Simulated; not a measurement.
Reactions of CH₆AlBTe, SMILES `CB[Te][AlH2]`.

Program: an electronic-structure code. Geometries: PBE0-D4/def2-TZVP. ΔE: electronic, gas phase. CCSD(T)/CBS adds triple-zeta CCSD(T) − MP2 to the extrapolated MP2 energy (def2 sets, frozen cores). This one scheme is used for every species. Elements past krypton have def2 core potentials. For Se, Te outer-core shells are correlated without core-valence functions, which leaves a few kJ/mol of doubt a bond. Scalar relativity is left out up to krypton. Each species was taken in one conformer, which may not be the lowest.

Q: Order these by ΔE at CCSD(T)/CBS, lowest first. (Estimate.)
A. `CB[Te][AlH2]` + `CO[SiH2]S` → `[AlH2][O][SiH2]S` + `CB[Te]C`
B. `CB[Te][AlH2]` + `C=C=N` → `C=C=[N][AlH2]` + `CB[TeH]`
C. `CB[Te][AlH2]` + `[CH3][AlH][SiH2]C` → `CB[Te]C` + `C[SiH2][AlH][AlH2]`
D. `CB[Te][AlH2]` + `[SiH3][SeH]` → `[AlH2][Se][SiH3]` + `CB[TeH]`
E. `CB[Te][AlH2]` + `FC1N[SiH2]1` → `F[C@H]1N[Si@@H]1[AlH2]` + `CB[TeH]`

A: A (-127.7 kJ/mol), D (-25.3 kJ/mol), B (-11.5 kJ/mol), E (+100.1 kJ/mol), C (+136.1 kJ/mol).

Largest T1 diagnostic: 0.015, for `F[C@H]1N[Si@@H]1[AlH2]`.

Wall times of runs on species here: PBE0-D4/def2-TZVP vibrational analysis (12 runs), 15 s to 2.8 min each. They ran on 2 to 4 threads of various AMD EPYC, Arm Neoverse and Intel Xeon processors (where recorded), plus one NVIDIA H100 GPU for one of the runs. Some shared hosts and GPUs; development build.
